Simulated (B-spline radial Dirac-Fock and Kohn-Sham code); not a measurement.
Ionisation of each subshell: Cm⁴⁹⁺

System: curium as Cm⁴⁹⁺, configuration [Kr] 4d10 4f1; nuclear rms radius 5.8153 fm (A = 247).

Calculated with a radial atomic solver, using ΔSCF Dirac-Fock with Breit, self-energy and vacuum polarisation, finite nucleus, configuration average. No correlation. Energies are counted from the vacuum level.

All terms are in eV, carry their sign (relaxation lowers the binding energy) and add up to the binding energy; ⟨r⟩ is the mean radius of the orbital in the initial state.

```csv
subshell,−ε (Koopmans),relaxation,Gaunt,retardation,QED,binding energy,⟨r⟩ (bohr)
1s,131534.1,-77.62,-618.83,60.29,-298.54,130599.4,0.013
2s,27056.8,-34.65,-78.71,6.38,-50.83,26899.0,0.053
2p1/2,26183.8,-40.67,-131.16,12.27,-5.10,26019.2,0.043
2p3/2,21439.9,-33.88,-82.00,19.89,-6.92,21337.0,0.053
3s,8709.0,-11.11,-17.01,1.44,-12.14,8670.2,0.137
3p1/2,8315.9,-12.41,-27.49,2.11,-1.61,8276.5,0.128
3p3/2,7181.8,-10.01,-17.08,4.26,-1.96,7157.0,0.147
3d3/2,6576.8,-12.68,-12.40,1.16,0.77,6553.7,0.126
3d5/2,6353.9,-11.81,-8.97,1.28,0.23,6334.6,0.132
4s,3789.8,-2.03,-5.30,0.54,-3.75,3779.3,0.283
4p1/2,3608.9,-2.20,-8.29,0.70,-0.48,?,0.279
4p3/2,3255.7,-1.71,-5.08,1.38,-0.62,3249.6,0.307
4d3/2,2972.2,-1.97,-3.54,0.43,0.22,2967.3,0.296
4d5/2,2903.6,-1.77,-2.52,0.48,0.05,2899.9,0.305
4f,2578.8,-2.21,-0.69,0.16,0.18,2576.2,0.280
```

Question: Which binding energy belongs in the row of 4p1/2?

Answer: 3598.7 eV, the sum of the terms in that row (to rounding).

For the deepest level, K (1s), the Breit terms make up -0.428 % of the binding energy, QED -0.229 % and orbital relaxation -0.059 %.

Spin-orbit splittings: 2p 4682.1 eV, 3p 1119.5 eV, 3d 219.0 eV, 4p 349.0 eV, 4d 67.47 eV.

Going to the tabulated ground configuration of the next ion removes an electron from N6,7 (4f), computed at 2576.2 eV. NIST lists 2580 ± 120 eV as the ionisation energy of this species (theoretical), +3.77 eV from the computed value, within the stated uncertainty.
